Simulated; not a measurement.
Consider the hydrogenolysis of the Si–C bond: `C[SiH2]C(F)Cl` + H₂ → `FC([SiH3])Cl` + CH₄.

Isolated molecules relaxed with PBE0-D4/def2-TZVP; ΔE leaves out vibrations. CBS: MP2 limit from def2 TZ/QZ plus the TZ coupled-cluster correction, frozen cores. This one scheme is used for every species. Functionals use def2-TZVPP. One conformer a species, not always the lowest.

Is it downhill or uphill in electronic energy at CCSD(T)/CBS, and by how much? (Estimate.)

Computed: Downhill: ΔE = -0.20 eV.

What do these levels give: PBE-D4, r2SCAN-D4, ωB97X-V, ωB97M-V, B2PLYP, PBE0, CCSD/def2-TZVPP, CCSD(T)/def2-TZVPP, HF/def2-QZVPP, HF/CBS(def2), MP2/CBS(def2), CCSD/CBS(def2)? (An estimate is asked.)

The calculation gave: PBE-D4 -0.18, r2SCAN-D4 -0.18, ωB97X-V -0.22, ωB97M-V -0.19, B2PLYP -0.27, PBE0 -0.26, CCSD/def2-TZVPP -0.26, CCSD(T)/def2-TZVPP -0.22, HF/def2-QZVPP -0.44, HF/CBS(def2) -0.45, MP2/CBS(def2) -0.14, CCSD/CBS(def2) -0.24 eV.

Largest T1 diagnostic among the species: 0.011.

The D4 term adds +0.10 eV with B3LYP and +0.06 eV with PBE0; it sums over pairs of atoms, weighted by their polarisabilities, and B3LYP, whose exchange is more repulsive, gets the larger term. In def2-TZVPP, CCSD(T) changes the Hartree–Fock value by +0.22 eV (the triples alone add +0.04 eV) and MP2 changes it by +0.28 eV.

B3LYP here is the variant with VWN-RPA as its local correlation; programs differ in this.

Wall times of runs on species here (2 to 11 atoms): B97M-V/def2-TZVPP single point (3 runs), 0.15 to 8 s each on 2 threads; CCSD(T)/def2-TZVPP single point (4 runs), 0.1 s to 2.3 min each on 2 to 4 threads. They ran on AMD EPYC 7B13 or Arm Neoverse V2 (where recorded). Some hosts were shared, so the times are rough. The program was a development build.
